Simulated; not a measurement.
Kinetic energies: the exact non-interacting value of the Kohn-Sham orbitals and orbital-free approximations, in hartree. Species: Rn [Rn]; Ne [Ne]; Bk4+ [Rn] 5f7; Cr+ [Ar] 3d5; Rn71+ [Ne] 3s2 3p3. Method: non-relativistic Kohn-Sham, exchange-only LDA, spin-polarised, spherical densities, point nucleus; computed with a radial shooting solver on a logarithmic mesh with Libxc functionals. Every spin shell is full or empty, so the densities are truly spherical. Functionals are evaluated on that one density, not self-consistently.

| functional | Rn | Ne | Bk4+ | Cr+ | Rn71+ |
|---|---|---|---|---|---|
| exact | 21852.3 | 127.491 | 29080.6 | 1040.02 | 15670.7 |
| Thomas-Fermi | 20870 | 116.52 | 27823 | 970.10 | 14634 |
| von Weizsacker | 7544.3 | 89.397 | 9644.9 | 554.85 | 7761.4 |
| TF + vW | 28414 | 205.91 | 37468 | 1525.0 | 22396 |
| TF + vW/9 | 21708 | 126.45 | 28895 | 1031.8 | 15497 |
| TF + vW/5 | 22379 | 134.40 | 29752 | 1081.1 | 16187 |
| LC94 | 21860 | 127.19 | 29092 | 1039.5 | 15610 |
| revAPBEK | 21894 | 127.97 | 29133 | 1043.5 | 15660 |
| Thakkar | 21680 | 127.14 | 28842 | 1035.8 | 15539 |
| Pearson | 21677 | 124.20 | 28856 | 1025.6 | 15409 |
| LKT | 25235 | 173.87 | 33387 | 1308.2 | 19341 |
| PG1 | 24487 | 165.56 | 32431 | 1254.0 | 18590 |
| DePristo-Kress | 21811 | 126.89 | 29025 | 1038.9 | 15595 |
| Ernzerhof | 21752 | 127.58 | 28950 | 1036.6 | 15573 |

Time and hardware: 5 timed runs behind this needed 0.19 to 0.57 s of wall time each (median 0.28 s), on one thread (processor not recorded).
